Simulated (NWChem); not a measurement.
Species: CH$_{3}$FN$_{2}$OSi; SMILES N[Si@]1(F)N=CO1

```xyz
9

N     -1.2086     1.4534    -0.2029
Si     0.0262     0.3191    -0.1133
F      1.4071     1.1348    -0.0163
N     -0.0496    -1.1489    -1.0835
C     -0.0436    -1.7317     0.0622
O      0.0171    -0.9080     1.1416
H     -1.0934     2.4166     0.0858
H     -2.1584     1.2145    -0.4570
H     -0.0859    -2.8132     0.2653
```
Atoms are numbered in this order, from 1.

Results from NWChem. Coordinates come from a PBE0/def2-SVP optimisation. Vzz is the largest principal value of the second derivative of the potential at the nucleus (NWChem prints the opposite sign); η is the asymmetry. Non-relativistic.

Question: What does the run give for CAM-B3LYP/def2-SVP? Quantities: Vzz N1 (a.u.); η N1; Vzz N4 (a.u.); η N4; Vzz O6 (a.u.); η O6.

Answer: 
```yaml
Vzz N1 (a.u.): -0.946
"η N1": 0.26
Vzz N4 (a.u.): -0.620
"η N4": 0.35
Vzz O6 (a.u.): 1.212
"η O6": 0.42
```
